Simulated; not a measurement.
Isoelectronic series with 54 electrons, all held in the configuration [Xe], which need not be the ground one along the series. Calculated with a radial shooting solver on a logarithmic mesh with Libxc functionals: Dirac Kohn-Sham, PBE, spin-unpolarised, spherical densities, finite nucleus; Fermi nuclear charge, rms radius of each element as measured or else 0.836 A^(1/3) + 0.57 fm. Total energies (hartree) and mean radii <r> (bohr):

\begin{tabular}{lrrr}
ion & E (hartree) & 5p3/2 & 5p1/2 \\ \hline
Xe & -7450.00514 & 2.353 & 2.233 \\
Sm8+ & -10416.3355 & 1.342 & 1.292 \\
Yb16+ & -13967.6382 & 0.9949 & 0.9530 \\
Pt24+ & -18144.6854 & 0.7989 & 0.7589 \\
Rn32+ & -23003.6669 & 0.6695 & 0.6291 \\
Pu40+ & -28622.8266 & 0.5765 & 0.5344 \\
No48+ & -35114.6933 & 0.5060 & 0.4611 \\
Ds56+ & -42639.6951 & 0.4505 & 0.4017 \\
Og64+ & -51451.2292 & 0.4055 & 0.3516 \\
\end{tabular}

Cost: 9 timed runs behind this took 0.16 to 0.18 s of wall time each (median 0.17 s), on one thread (processor not recorded).
